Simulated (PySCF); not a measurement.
**Ionising AtN**

PBE; PySCF, scalar-relativistic core potentials, basis sets At def2-SVPD with ECP60, N def2-SVPD. Neutral (UKS): triplet (π ↑↑), Re = 2.109 Å, ωe = 571 cm⁻¹, De = 2.34 eV, HOMO -6.13 eV, LUMO -4.02 eV.

AtN⁻ (UKS): quartet (σ ↑, π ↑↑), Re = 2.861 Å, ωe = 156 cm⁻¹. The energies at the minima are -317.03552 hartree for AtN and -317.08076 for AtN⁻.

Question: Work out the adiabatic electron affinity, without and with harmonic zero-point energies (1 hartree = 27.2114 eV, 1 eV = 8065.5 cm⁻¹), and the change of the bond length.

Answer: At PBE: 0.04524 hartree = 1.231 eV between the minima; the zero-point term (571.0 − 156.0)/2 cm⁻¹ = +0.026 eV makes it 1.257 eV. Re changes by +75.2 pm against the neutral. The electron enters a σ orbital, and the ion is left as a loose complex of an ion and an atom.

These are scalar-relativistic numbers at best; spin–orbit coupling would shift them, the dissociation energy most. The highest Kohn–Sham level is positive in this anion. Much of that is self-interaction error, but it also means that the finite basis helps to hold the extra electron. States were picked by a PBE0 search and need not be the measured ground states.
